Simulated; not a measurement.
Coupled-cluster diagnostics for Cu(py)(OtBu) (C₉H₁₄CuNO).

Geometry of the singlet (PBE-D4/def2-SVP):

```xyz
26

Cu   -0.240    0.526    0.406
N     0.623   -0.002    1.972
C     1.429   -1.100    1.996
C     2.092   -1.522    3.150
C     1.930   -0.794    4.340
C     1.101    0.340    4.319
C     0.469    0.703    3.129
H     1.531   -1.647    1.046
H     2.729   -2.418    3.108
H     2.441   -1.103    5.264
H     0.937    0.948    5.221
H    -0.188    1.585    3.077
O    -1.116    1.141   -1.027
C    -1.065    0.496   -2.276
C    -1.682   -0.916   -2.173
C    -1.887    1.353   -3.260
C     0.393    0.390   -2.771
H    -1.721   -1.441   -3.151
H    -1.081   -1.534   -1.470
H    -2.711   -0.846   -1.767
H    -2.930    1.447   -2.893
H    -1.908    0.920   -4.282
H    -1.456    2.374   -3.316
H     0.982   -0.238   -2.064
H     0.855    1.398   -2.793
H     0.473   -0.060   -3.784
```

Correlated methods freeze 20 core orbitals.

(1) Estimate the CCSD(T) correlation energy, the shares of MP2 and (T), T1 and the reference's ⟨S²⟩ for: charge 0, singlet, own geometry in def2-SVP; and the rough time on 2 threads of AMD EPYC 7R13 on a shared host and a share (18 GiB) of an NVIDIA H100 80GB HBM3.

## Answers

(1) 
```
                          state     basis  correlation (eV)  MP2 share (%)  (T) share (%)     T1  ⟨S²⟩ (pure)  wall time                  remarks
charge 0, singlet, own geometry  def2-SVP           -55.668           93.9            4.0  0.020  0.00 (0.00)       18 s  restricted SCF unstable
```
Customary marks for T1 are 0.02 (closed shells), 0.045 (open shells) and about 0.05 (3d metals). T1 stays under 0.02 throughout.
